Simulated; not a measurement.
Results of a calculation; reference values are marked as such.
Species: Cf. Configuration: [Rn] 5f10 7s2 (the NIST ground configuration). Code: a radial shooting solver on a logarithmic mesh with Libxc functionals. Model: scalar-relativistic Kohn-Sham, LDA (Slater exchange, Perdew-Wang correlation), spin-polarised, spherical densities, finite nucleus; open shells are filled with parallel spins first (spin-orbit coupling, left out, can overturn this in heavy ions); Fermi nuclear charge, rms radius 5.84 fm (estimated from 0.836 A^(1/3) + 0.57 fm).

Unscreened Slater integrals over Kohn-Sham orbitals (hartree). They are taken over the spin-up orbitals.

| integral | value |
|---|---|
| F0(7s,7s) | 0.23428 |
| F0(7s,5f) | 0.29952 |
| G3(7s,5f) | 0.015805 |
| F0(7s,6p) | 0.29167 |
| G1(7s,6p) | 0.027643 |
| F0(5f,5f) | 0.77485 |
| F2(5f,5f) | 0.37768 |
| F4(5f,5f) | 0.24468 |
| F6(5f,5f) | 0.17902 |
| F0(5f,6p) | 0.61517 |
| F2(5f,6p) | 0.26842 |
| G2(5f,6p) | 0.17885 |
| G4(5f,6p) | 0.13058 |
| F0(6p,6p) | 0.54561 |
| F2(6p,6p) | 0.29633 |

Derived for the open shells (J is the average intra-shell exchange parameter used in DFT+U). 5f: F4/F2 = 0.648, F6/F2 = 0.474, J = (286 F2 + 195 F4 + 250 F6)/6435 = 0.03116 hartree.

Time and hardware: the run behind this took 0.38 s of wall time on one thread (processor not recorded).
